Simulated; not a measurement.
Consider the formal exchange of groups at a P–Zn bond: `[CH3][Zn][PH2]` + `C1N[SiH2]1` → `P[SiH]1CN1` + `[CH3][ZnH]`.

Gas-phase electronic energies from the program, PBE0-D4/def2-TZVP geometries. CCSD(T)/CBS adds triple-zeta CCSD(T) − MP2 to the extrapolated MP2 energy (def2 sets, frozen cores). Functionals use def2-TZVPP. Scalar relativity is left out up to krypton. One conformer a species, not always the lowest.

(1) Is it downhill or uphill in electronic energy at CCSD(T)/CBS, and by how much? (Best estimate.)

(2) What do these levels give: r2SCAN0-D4, CAM-B3LYP-D4, ωB97X-V, B2PLYP, PBE-QIDH, BHLYP, LC-ωPBE, RPA@PBE/def2-TZVPP, CCSD(T)/def2-SVP, CCSD/def2-TZVPP, HF/def2-QZVPP, MP2/CBS(def2)? (Best estimate.)

Largest T1 diagnostic among the species: 0.014.

Results:

(1) The program gave: Uphill: ΔE = +33.9 kJ/mol.

(2) The calculation gave: r2SCAN0-D4 29.2, CAM-B3LYP-D4 28.3, ωB97X-V 27.6, B2PLYP 32.6, PBE-QIDH 30.1, BHLYP 35.2, LC-ωPBE 27.1, RPA@PBE/def2-TZVPP 26.4, CCSD(T)/def2-SVP 33.6, CCSD/def2-TZVPP 30.5, HF/def2-QZVPP 38.5, MP2/CBS(def2) 35.0 kJ/mol.

The D4 term adds −5.8 kJ/mol with B3LYP and −3.2 kJ/mol with PBE0; it sums over pairs of atoms, weighted by their polarisabilities, and B3LYP, whose exchange is more repulsive, gets the larger term. In def2-TZVPP, CCSD(T) changes the Hartree–Fock value by −8.7 kJ/mol (the triples alone add −1.4 kJ/mol) and MP2 changes it by −7.6 kJ/mol. Leaving LDA and LC-ωPBE aside and taking each functional with its dispersion term where it has one, the values, not all of them listed here, spread over 13.3 kJ/mol, from B97M-V to B2PLYP. LDA lies −3.8 kJ/mol from PBE without D4.

B3LYP here is the variant with VWN-RPA as its local correlation; programs differ in this.

Wall-clock times of runs on species here (6 to 10 atoms): CCSD(T)/def2-SVP single point (2 runs), 1.3 to 3.7 s each on 2 threads; B3LYP-D4/def2-TZVPP single point (4 runs), 1.4 to 7 s each on 2 to 4 threads; B97M-V/def2-TZVPP single point (4 runs), 3.1 to 15 s each on 2 to 4 threads; PBE0-D4/def2-TZVP vibrational analysis (4 runs), 20 s to 3.3 min each on 2 to 4 threads. They ran on Arm Neoverse V1 or Arm Neoverse V2. The hosts were shared with other jobs. The program was a development build.
